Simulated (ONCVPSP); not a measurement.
## LDA (Perdew-Wang 92) ONCV dataset for Ag (Z = 47), fully relativistic all-electron reference.

ONCVPSP 4.0.1 input, shortened (lines: element, Z, core and valence counts, functional; n l f; lmax; l rc ep ncon nbas qcut; lloc lpopt rc5 dvloc0; l nproj debl; icmod fcfact rcfact), LDA (Perdew-Wang 92), fully relativistic:

```
  Ag 47.00    8    3  -001012      upf
    1    0    2.00
    2    0    2.00
    2    1    6.00
    3    0    2.00
    3    1    6.00
    3    2   10.00
    4    0    2.00
    4    1    6.00
    4    2   10.00
    5    0    0.50
    5    1    0.50
    2
    0    1.95    0.00    5    8    3.00
    1    3.05    0.00    5    8    2.60
    2    1.10    0.00    4    8    7.80
    4    3    0.75   -1.00
    0    2    2.40
    1    1    2.90
    2    2    3.80
    3    6.00    1.30
```

Open shells are filled in proportion to 2j + 1.

All-electron outer shells of the reference configuration (LDA (PZ), scalar-relativistic, ld1.x):

| shell | level (eV) | outermost node (bohr) | outermost maximum (bohr) |
| --- | --- | --- | --- |
| 4s | -96.13 | 0.44 | 0.82 |
| 4p | -59.72 | 0.44 | 0.87 |
| 4d | -8.69 | 0.43 | 1.04 |
| 5s | -5.45 | 1.11 | 2.46 |
| 5p | -1.43 | 1.25 | 3.58 |

(1) Estimate the cutoffs (Ha) at which the residual kinetic energy of the hardest occupied pseudo-wave falls to 1 and 0.1 mHa per electron.

(2) What does a ghost test show?

## Answers

(1) 39 Ha and 167 Ha.

(2) Ghosts flagged at negative energy: s at -83.1 eV, p3/2 at -203.3 eV, p1/2 at -197.0 eV; GHOST(+) flagged for s at 110.6 eV. A true bound ghost makes a file unfit for plane-wave use.

Its largest configuration-test error is -2.3 meV (4d10 5s0 5p0). 2 of 4 tests not solved or not reliable.

The ONCVPSP run behind this took 4.9 s on one thread (processor not recorded).
